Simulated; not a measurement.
Ac, 89 electrons, occupied as [Rn] 7s2 7p1 (not the ground configuration). Calculated with a radial shooting solver on a logarithmic mesh with Libxc functionals: scalar-relativistic Kohn-Sham, PBE, spin-polarised, spherical densities, finite nucleus; open shells are filled with parallel spins first (spin-orbit coupling, left out, can overturn this in heavy ions); Fermi nuclear charge, rms radius 5.6697 fm.

Unscreened Slater integrals over Kohn-Sham orbitals (cm^-1). They are taken over the spin-up orbitals.

| integral | value |
|---|---|
| F0(7p,7p) | 34697 |
| F2(7p,7p) | 19063 |
| F0(7p,7s) | 39151 |
| G1(7p,7s) | 21989 |
| F0(7p,6p) | 43797 |
| F2(7p,6p) | 9740.2 |
| G0(7p,6p) | 1615.0 |
| G2(7p,6p) | 2223.7 |
| F0(7p,6s) | 44448 |
| G1(7p,6s) | 2870.1 |
| F0(7s,7s) | 47148 |
| F0(7s,6p) | 57771 |
| G1(7s,6p) | 5480.4 |
| F0(7s,6s) | 59049 |
| G0(7s,6s) | 2335.4 |
| F0(6p,6p) | 100920 |
| F2(6p,6p) | 55209 |
| F0(6p,6s) | 110090 |
| G1(6p,6s) | 69003 |
| F0(6s,6s) | 123600 |

Derived for the open shells (J is the average intra-shell exchange parameter used in DFT+U). 7p: J = F2/5 = 3813 cm^-1.

Timing: the calculation behind this took 0.43 s (wall time) on one thread (processor not recorded).
